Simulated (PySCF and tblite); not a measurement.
The numbers below are computed, except where a source is named.
C5H4F2SSe, numbered as in [F:1][CH:2]([F:3])[c:4]1[s:5][cH:6][cH:7][c:8]1[SeH:9].

Geometries GFN2-xTB; weights from PBE0-D3(BJ)/pcSseg-1 (IEF-PCM, acetonitrile) energies and GFN2-xTB thermal corrections, with symmetry numbers and mirror pairs. Conformers within 2.5 kcal/mol (GFN2-xTB free energy) were kept, 4 at most. GIAO shieldings: PBE0/pcSseg-1 (IEF-PCM, acetonitrile). Shifts are against TMS (¹H), TMS (¹³C), CFCl3 (¹⁹F), Me2Se (⁷⁷Se) at the same level. (PySCF 2.14, tblite 0.8.)

Torsions listed: F1–C2–C4–S5, C4–C8–Se9–H9. Of a mirror pair one member is shown.

| conformer | shape | symmetry | E(GFN2) kcal/mol | E(DFT) kcal/mol |
| --- | --- | --- | --- | --- |
| 1 | -8°, 32° | C1 (pair) | 2.28 | 0.00 |
| 2 | -60°, 179° | Cs | 0.99 | 0.09 |
| 3 | 122°, 0° | Cs | 0.00 | 0.28 |

(1) How much do the weights at 298.15 K and the averaged shift of Se9 depend on how the conformers are weighted?

The minima are those of GFN2-xTB; planar forms about aryl–S or allylic bonds may be saddles in DFT. Spin–orbit effects of the heavy atoms on shieldings are missing.

Results:

(1) 
```csv
weighting,1 (%),2 (%),3 (%),δ (ppm),rms dipole (D)
"DFT energy with thermal terms, symmetry and mirror images (full scheme)",56,34,10,51.5,3.29
DFT energy with symmetry and mirror images,57,25,18,50.5,3.10
bare DFT energy,40,35,25,61.6,3.38
GFN2-xTB energy with symmetry and mirror images,3,15,81,84.7,3.18
GFN2-xTB free energy,5,31,65,84.1,3.46
leading conformer alone,100,0,0,23.0,2.25
equal weights,33,33,33,66.0,3.38
"full scheme, search stopped after three starts",0,78,22,88.0,4.26
```

The largest departure from the full scheme, 36.5 ppm, comes with: full scheme, search stopped after three starts.


Conformer gaps in pcSseg-1 on xTB geometries can be 2 kcal/mol off for S=O, P=O and other polar bonds.

Cost: the run behind this (13 atoms in its input) took 1.8 min of wall time on one thread of Arm Neoverse V2. The host was shared with other jobs.
